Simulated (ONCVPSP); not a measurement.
BLYP ONCV dataset for Be, scalar-relativistic all-electron reference.

ONCVPSP 4.0.1 was run on this input:

```
# ATOM AND REFERENCE CONFIGURATION
# atsym  z   nc   nv     iexc    psfile
  Be 4.00    1    1  -106131      upf
#
#   n    l    f
    1    0    2.00
    2    0    2.00
#
# PSEUDOPOTENTIAL AND OPTIMIZATION
# lmax
    2
#
#   l,   rc,      ep,       ncon, nbas, qcut
    0    2.25    0.00    4    7    3.50
    1    1.80    0.46    4    9    5.00
    2    1.85    0.39    4    8    4.50
#
# LOCAL POTENTIAL
# lloc, lpopt,  rc(5),   dvloc0
    4    4    1.75    6.00
#
# VANDERBILT-KLEINMAN-BYLANDER PROJECTORs
# l, nproj, debl
    0    2    2.20
    1    2    1.80
    2    2    2.50
#
# MODEL CORE CHARGE
# icmod, fcfact, rcfact
    1    0.40    0.00
#
# LOG DERIVATIVE ANALYSIS
# epsh1, epsh2, depsh
   -2.00    5.00    0.02
#
# OUTPUT GRID
# rlmax, drl
    6.00    0.01
#
# TEST CONFIGURATIONS
# ncnf
    4
# nvcnf
#   n    l    f
    1
    2    0    1.00
#
    1
    2    0    1.50
#
    2
    2    0    1.00
    2    1    1.00
#
    2
    2    0    0.00
    2    1    2.00
#
```

Command:

```bash
oncvpsp.x < Be.dat > Be.out
```

Resulting log (shortened: citation, most of the input echo, consistency checks and plot data are left out):

```
ONCVPSP  (Optimized Norm-Conservinng Vanderbilt PSeudopotential)
scalar-relativistic version 4.0.1

#   n    l    f        energy (Ha)
    1    0    2.00    -3.9169099E+00
    2    0    2.00    -2.0095006E-01

Reference configufation results
  iterations    29
  all-electron total energy (Ha)   -1.46644557D+01

Begin loop to  construct optimized pseudo wave functions
and semi-local pseudopoentials for all angular momenta

   Wellstate for l =  0  n =  4
     eigenvalue =   1.9990
     asymptotic potential =   2.4990
     half-point radius =  3.9477

Calculating optimized projector #   1

 for l=   0

    Fraction of norm inside rc  0.443255
    Optimizing pswf for qcut=   3.50 a_B^-1,  ecut=   6.12 Ha
    Residual kinetic energy error=  1.58D-04 Ha

    Energy error per electron        Cutoff
         Ha          eV             Ha
         0.01000     0.27211        1.11
         0.00100     0.02721        4.54
         0.00010     0.00272        7.59
         0.00001     0.00027       21.63

Calculating optimized projector #   2

 for l=   0

    Fraction of norm inside rc  0.191287
    Optimizing pswf for qcut=   3.50 a_B^-1,  ecut=   6.12 Ha
    Residual kinetic energy error=  6.44D-03 Ha

    Energy error per electron        Cutoff
         Ha          eV             Ha
         0.01000     0.27211        5.74
         0.00100     0.02721       10.89
         0.00010     0.00272       28.76
         0.00001     0.00027       33.98

WARNING wellstate: moderately localized bound state found for n= 2 l=  1
WARNING scattering state with energy  0.05000000
WARNING will be used for the first projector

   Wellstate for l =  1  n =  2
     eigenvalue =   0.0500
     asymptotic potential =   0.5500
     half-point radius =  3.0419

   Wellstate for l =  1  n =  4
     eigenvalue =   1.8500
     asymptotic potential =   2.3500
     half-point radius =  3.9942

Calculating optimized projector #   1

 for l=   1

    Fraction of norm inside rc  0.445181
    Optimizing pswf for qcut=   5.00 a_B^-1,  ecut=  12.48 Ha
    Residual kinetic energy error=  1.58D-04 Ha

    Energy error per electron        Cutoff
         Ha          eV             Ha
         0.01000     0.27211        6.40
         0.00100     0.02721        9.94
         0.00010     0.00272       14.66
         0.00001     0.00027       75.68

Calculating optimized projector #   2

 for l=   1

    Fraction of norm inside rc  0.147277
    Optimizing pswf for qcut=   5.00 a_B^-1,  ecut=  12.48 Ha
    Residual kinetic energy error=  1.77D-03 Ha

    Energy error per electron        Cutoff
         Ha          eV             Ha
         0.01000     0.27211        9.53
         0.00100     0.02721       13.61
         0.00010     0.00272       39.26
         0.00001     0.00027       98.44

   Wellstate for l =  2  n =  3
     eigenvalue =   0.3900
     asymptotic potential =   0.8900
     half-point radius =  4.9087

   Wellstate for l =  2  n =  5
     eigenvalue =   2.8900
     asymptotic potential =   3.3900
     half-point radius =  3.9332

Calculating optimized projector #   1

 for l=   2

    Fraction of norm inside rc  0.054014
    Optimizing pswf for qcut=   4.49 a_B^-1,  ecut=  10.07 Ha
    Residual kinetic energy error=  1.50D-05 Ha

    Energy error per electron        Cutoff
         Ha          eV             Ha
         0.01000     0.27211        1.84
         0.00100     0.02721        4.02
         0.00010     0.00272        7.14
         0.00001     0.00027       11.21

Calculating optimized projector #   2

 for l=   2

    Fraction of norm inside rc  0.170989
    Optimizing pswf for qcut=   4.49 a_B^-1,  ecut=  10.07 Ha
    Residual kinetic energy error=  2.29D-03 Ha

    Energy error per electron        Cutoff
         Ha          eV             Ha
         0.01000     0.27211        7.00
         0.00100     0.02721       11.70
         0.00010     0.00272       23.36
         0.00001     0.00027       67.76

Construct Vanderbilt / Kleinmman-Bylander projectors

B matrix Hermiticity error, ll=   0
   1   2   -4.0327E-05

  Orthonormal projector coefficients  9.3981E+00 -2.7164E+00

B matrix Hermiticity error, ll=   1
   1   2   -3.8786E-05

  Orthonormal projector coefficients -6.7617E+00 -2.3470E+00

B matrix Hermiticity error, ll=   2
   1   2   -2.5734E-05

  Orthonormal projector coefficients -5.1226E+00 -1.4182E+00

Model core correction analysis
  based on d2Exc/dn_idn_j

d2excae - all-electron derivatives

   -2.397610D-02

d2excps - pseudofunction derivatives with no core correction

   -2.685947D-02

rms 2nd derivative error    2.883368E-03

Polynomial model core charge

d2excps - pseudofunction derivatives with core correction

   -2.384988D-02

rms 2nd derivative error    1.262161E-04

Pseudoatom total energy   -1.011250

Diagnostic tests using Vanderbilt-Kleinman-Bylander pseudopotentials
  1 or more projectors used as specified by nproj input data

   l    rcore       rmatch      e in        delta e   norm test  slope test

   0   2.2623066   2.3309951  -0.2009501  -0.0000006   1.0000092   1.0000171
   0   2.2623066   2.3309951   1.9990499   0.0000200   1.0000320   1.0000320

   1   1.8023046   1.8570265   0.0500000   0.0000007   1.0000245   1.0000245
   1   1.8023046   1.8570265   1.8500000   0.0000059   1.0000596   1.0000596

   2   1.8570265   1.9134098   0.3900000   0.0000063   1.0000244   1.0000244
   2   1.8570265   1.9134098   2.8900000   0.0000048   1.0001145   1.0001145

 Testing for bound ghosts
   n   l    E NL Schr. Eq   E Basis Diag.   E Cutoff

   1   0       -0.200951       -0.197217     36.53

   2   1       -0.070855       -0.034256    121.18

 Testing for highly-localized positive-energy ghosts
       l    <radius>/rc     E Basis Diag.   E Cutoff

       0        0.433188       20.123621     36.53  WARNING - GHOST(+)

Test configuration 0

   n   l     f        eae           eps        diff
   1   0  2.0000   -3.91690990
   2   0  2.0000   -0.20095006   -0.20095061   -5.50D-07

    Total energies and differences
      AE_ref= -1.46644557D+01  AE_tst= -1.46644557D+01  dif=  0.00D+00
      PS_ref= -1.01125037D+00  PS_tst= -1.01125037D+00  dif= -7.99D-15
      PSP excitation error=  7.99D-15

Test configuration 1

   n   l     f        eae           eps        diff
   1   0  2.0000   -4.34277879
   2   0  1.0000   -0.50121243   -0.50117150    4.09D-05

    Total energies and differences
      AE_ref= -1.46644557D+01  AE_tst= -1.43175919D+01  dif=  3.47D-01
      PS_ref= -1.01125037D+00  PS_tst= -6.64393998D-01  dif=  3.47D-01
      PSP excitation error=  7.35D-06

Test configuration 2

   n   l     f        eae           eps        diff
   1   0  2.0000   -4.11486491
   2   0  1.5000   -0.34475265   -0.34474735    5.30D-06

    Total energies and differences
      AE_ref= -1.46644557D+01  AE_tst= -1.45286536D+01  dif=  1.36D-01
      PS_ref= -1.01125037D+00  PS_tst= -8.75447872D-01  dif=  1.36D-01
      PSP excitation error= -4.26D-07

Test configuration 3

   n   l     f        eae           eps        diff
   1   0  2.0000   -3.96650728
   2   0  1.0000   -0.22120609   -0.22114518    6.09D-05
   2   1  1.0000   -0.08911310   -0.08924704   -1.34D-04

    Total energies and differences
      AE_ref= -1.46644557D+01  AE_tst= -1.45333031D+01  dif=  1.31D-01
      PS_ref= -1.01125037D+00  PS_tst= -8.80181195D-01  dif=  1.31D-01
      PSP excitation error=  8.34D-05

Test configuration 4

   n   l     f        eae           eps        diff
   1   0  2.0000   -4.00710707
   2   1  2.0000   -0.10296620   -0.10309867   -1.32D-04

    Total energies and differences
      AE_ref= -1.46644557D+01  AE_tst= -1.44005010D+01  dif=  2.64D-01
      PS_ref= -1.01125037D+00  PS_tst= -7.47714312D-01  dif=  2.64D-01
      PSP excitation error=  4.19D-04
```

The run took about 3 s on one core of a shared server CPU.
